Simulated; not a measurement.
The numbers below are computed, except where a source is named.
All-electron atom: neutral neon in [Ne] (the NIST ground configuration).

Level of theory: scalar-relativistic Kohn-Sham, BLYP, spin-unpolarised, spherical densities, point nucleus (a radial shooting solver on a logarithmic mesh with Libxc functionals).

Energy parts (eV):
| part | energy |
|---|---|
| total | -3513.544 |
| kinetic | 3513.209 |
| electron-nucleus | -8480.227 |
| Hartree | 1793.589 |
| exchange-correlation | -340.115 |

Orbitals (lengths in bohr, moments of r in powers of bohr):
orbital,occ.,eigenvalue (eV),<r>
1s,2,-831.7644,0.1579
2s,2,-36.2858,0.8977
2p,6,-13.3574,0.9829

The highest occupied level is 2p at -13.357 eV. Summed over all electrons, <r^2> = 9.874 bohr^2, which gives a Langevin (diamagnetic) susceptibility term of -7.82 x 10^-6 cm^3/mol. The density falls to 0.001 e/bohr^3 at r = 2.99 bohr.

The calculation behind this needed 0.05 s on one thread (processor not recorded).
